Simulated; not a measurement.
Polarisabilities and homonuclear dispersion coefficients (atomic units). Level of theory: scalar-relativistic Kohn-Sham, LB94 model potential, spin-unpolarised, spherical densities, finite nucleus; Fermi nuclear charge, rms radius of each element as measured or else 0.836 A^(1/3) + 0.57 fm (a radial shooting solver on a logarithmic mesh with Libxc functionals). Response by self-consistent Sternheimer equations with the Hartree and adiabatic LDA kernel, the relativistic mass of each level held fixed and spin-orbit coupling left out. For heavy and open-shell atoms this level of theory can miss by tens of per cent. "Uncoupled" leaves out the induced potential. Quadrupole and octupole values are given only where no p, d or f shell is open.

species      configuration  alpha1 (bohr^3)  alpha1, uncoupled  alpha2 (bohr^5)  alpha3 (bohr^7)     C6      C8  recommended alpha1
Ru+               [Kr] 4d7            13.95              21.72                -                -  88.30       -                   -
Xe+      [Kr] 4d10 5s2 5p5            17.68              29.43                -                -  152.2       -                   -
Np        [Rn] 5f4 6d1 7s2            108.8              207.5                -                -      -       -          151 +/- 20
Pm2+              [Xe] 4f5            10.23              22.33                -                -  59.17       -                   -
Sg3+         [Rn] 5f14 6d3            9.537              15.33                -                -  64.34       -                   -
Rb                [Kr] 5s1            154.8              198.3             3546            87850   1689  198600       319.8 +/- 0.3
S2+           [Ne] 3s2 3p2            7.239              12.06                -                -  26.06       -                   -

Recommended values: Schwerdtfeger and Nagle, table of static dipole polarisabilities (2023 update), measured or computed.

Beside tabulated values, note that spin-unpolarised runs miss the spin-polarisation part of the exchange energy of open shells.

Cost: 7 timed runs behind this took 0.53 to 6.7 s of wall time each (median 1.4 s), on one thread (processor not recorded).
